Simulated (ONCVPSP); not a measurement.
Cutoff test, niobium, ONCV

```
Element                 : niobium
Generator               : ONCVPSP 4.0.1
Type                    : optimised norm-conserving Vanderbilt (ONCV)
Functional              : PBE
Relativity              : fully relativistic
Frozen core             : [Kr]
Valence charge          : 5
Reference configuration : 4d4 5p1
Partial waves           : s scattering state at 0.15 Ha: rc 3.80 bohr, ncon 4, nbas 8, qcut 1.5 1/bohr, 3 projectors, debl 3 Ha; 5p: rc 3.75 bohr, ncon 4, nbas 9, qcut 2.4 1/bohr, 1 projector; 4d: rc 1.75 bohr, ncon 4, nbas 8, qcut 4.7 1/bohr, 2 projectors, debl 0.5 Ha
Local potential         : polynomial inside 1.15 bohr (lpopt 5, dvloc0 4 Ha)
Core correction         : Teter function fitted to the true core (icmod 2), fcfact 0.35
```

Open shells are filled in proportion to 2j + 1.

In the s channel the program set the typed energies aside and used 0.050, 3.050, 6.050 Ha.

For each optimised wave give the share of its norm inside rc, the residual kinetic energy above qcut (Ha) and the cutoffs (Ha) for errors of 10, 1, 0.1 and 0.01 mHa per electron.

```json
{"wave": "s projector 1", "norm inside rc": "0.149", "residual KE": "2.6e-03", "10 mHa": "0.4", "1 mHa": "2.3", "0.1 mHa": "10.9", "0.01 mHa": "13.4"}
{"wave": "s projector 2", "norm inside rc": "0.195", "residual KE": "7.7e-01", "10 mHa": "16.2", "1 mHa": "19.8", "0.1 mHa": "26.8", "0.01 mHa": "41.9"}
{"wave": "s projector 3", "norm inside rc": "0.153", "residual KE": "1.4e+00", "10 mHa": "12.5", "1 mHa": "20.8", "0.1 mHa": "23.9", "0.01 mHa": "31.2"}
{"wave": "5p j=3/2", "norm inside rc": "0.254", "residual KE": "2.1e-05", "10 mHa": "0.3", "1 mHa": "1.2", "0.1 mHa": "2.4", "0.01 mHa": "4.1"}
{"wave": "5p j=1/2", "norm inside rc": "0.278", "residual KE": "2.6e-05", "10 mHa": "0.4", "1 mHa": "1.2", "0.1 mHa": "2.4", "0.01 mHa": "5.3"}
{"wave": "4d j=5/2", "norm inside rc": "0.422", "residual KE": "1.0e-02", "10 mHa": "11.1", "1 mHa": "40.9", "0.1 mHa": "74.2", "0.01 mHa": "86.2"}
{"wave": "d projector 2 j=5/2", "norm inside rc": "0.128", "residual KE": "5.3e-03", "10 mHa": "9.9", "1 mHa": "14.3", "0.1 mHa": "64.2", "0.01 mHa": "100.7"}
{"wave": "4d j=3/2", "norm inside rc": "0.432", "residual KE": "1.1e-02", "10 mHa": "11.3", "1 mHa": "42.5", "0.1 mHa": "74.6", "0.01 mHa": "88.7"}
{"wave": "d projector 2 j=3/2", "norm inside rc": "0.127", "residual KE": "5.6e-03", "10 mHa": "10.0", "1 mHa": "14.5", "0.1 mHa": "65.6", "0.01 mHa": "101.0"}
```

The occupied waves need 43 Ha and 75 Ha for 1 and 0.1 mHa. Note: ghosts flagged at negative energy: p3/2 at -34.3 eV, p1/2 at -31.9 eV (a further GHOST(-) flag falls on a real empty level of the atom); GHOST(+) flagged for s at 60.8 eV, s at 191.8 eV, d5/2 at 566.7 eV, d3/2 at 585.0 eV. A true bound ghost makes a file unfit for plane-wave use. 2 of 4 tests not solved or not reliable.

Timing: the ONCVPSP run behind this took 10 s of wall time on one thread (processor not recorded).
